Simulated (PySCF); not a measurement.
**Nuclear repulsion and electron count by hand**

System: Li2 (SMILES [Li][Li]), singlet, at a GFN2-xTB geometry (such geometries of metal compounds can be far from the true shape). Level: PBE0/def2-SVPD (PySCF). Sums are taken with unrounded values, so a last digit can differ.

Coordinates (Å):

```
atom        x        y         z
----  -------  -------  --------
Li1   0.00000  0.00000  -1.14956
Li2   0.00000  0.00000   1.14956
```

Work out the nuclear repulsion energy and the numbers of alpha and beta electrons.

In atomic units each pair adds Z_i Z_j / r_ij, with r in bohr (1 bohr = 0.529177 Å).
| pair | r (Å) | r (bohr) | Z_i Z_j | term (Eh) |
|---|---|---|---|---|
| Li1-Li2 | 2.2991 | 4.3447 | 9 | 2.0715 |
The sum is 2.0715 Eh; PySCF gives 2.0715 Eh. The atomic numbers add up to 6, so at charge +0 there are 6 electrons; multiplicity 1 means 0 unpaired, so 3 alpha and 3 beta.
